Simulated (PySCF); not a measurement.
The aim was a calculation of C₆H₁₄BO₂, charge +1, singlet, geometry from GFN2-xTB (a state made from the parent by changing its charge) with HF/STO-3G (PySCF).

Here is a job for PySCF.
```python
from pyscf import gto, scf

mol = gto.M(
    atom='''
C     2.96317956    1.18476801    0.62094433
C     2.58051972    0.14879604   -0.42069068
C     3.12348349   -1.23577095   -0.11563124
O     1.13701180    0.07292265   -0.49535854
B    -0.00067885   -0.11858499   -0.06626367
O    -1.13873377   -0.37372545    0.32727405
C    -2.58114361   -0.25777885    0.35979258
C    -2.94966756    1.17557007    0.69798031
C    -3.13467295   -0.71885513   -0.97658708
H     4.04299618    1.30141968    0.62563662
H     2.64416335    0.87004232    1.61190495
Hh     2.51665836    2.14926755    0.39275740
H     2.88638168    0.47338748   -1.42173933
H     2.78595596   -1.95695273   -0.85557903
H     4.20888899   -1.20479628   -0.13904308
H     2.80656929   -1.56437349    0.87144688
H    -2.88903868   -0.93752440    1.16238597
H    -4.02838961    1.25012099    0.80012942
H    -2.62858199    1.85177994   -0.09098790
H    -2.49586615    1.48280959    1.63679764
H    -2.81582930   -0.05320582   -1.77532808
H    -2.80706180   -1.72991203   -1.20459058
H    -4.21986813   -0.71309059   -0.93264588
''',
    basis='sto-3g',
    charge=1,
    verbose=4,
)

mf = scf.RHF(mol)
mf.kernel()
```

What the program printed (banner, timings and long lists left out):

```
Traceback (most recent call last):
  File "input.py", line 3, in <module>
  File "site-packages/pyscf/gto/mole.py", line 119, in M
  File "site-packages/pyscf/gto/mole.py", line 2558, in build
  File "site-packages/pyscf/gto/mole.py", line 394, in format_atom
  File "site-packages/pyscf/gto/mole.py", line 394, in <listcomp>
  File "site-packages/pyscf/gto/mole.py", line 373, in str2atm
  File "site-packages/pyscf/data/elements.py", line 1218, in _atom_symbol
RuntimeError: Unsupported atom symbol HH
```

Q: Find the mistake and give the fix.

A: The element symbol of atom 12 was typed as Hh. The program stops before any SCF cycle: `RuntimeError: Unsupported atom symbol HH`. Mend: type H.
```diff
-Hh     2.51665836    2.14926755    0.39275740
+H     2.51665836    2.14926755    0.39275740
```
The mended run converges to -404.62088 Eh.
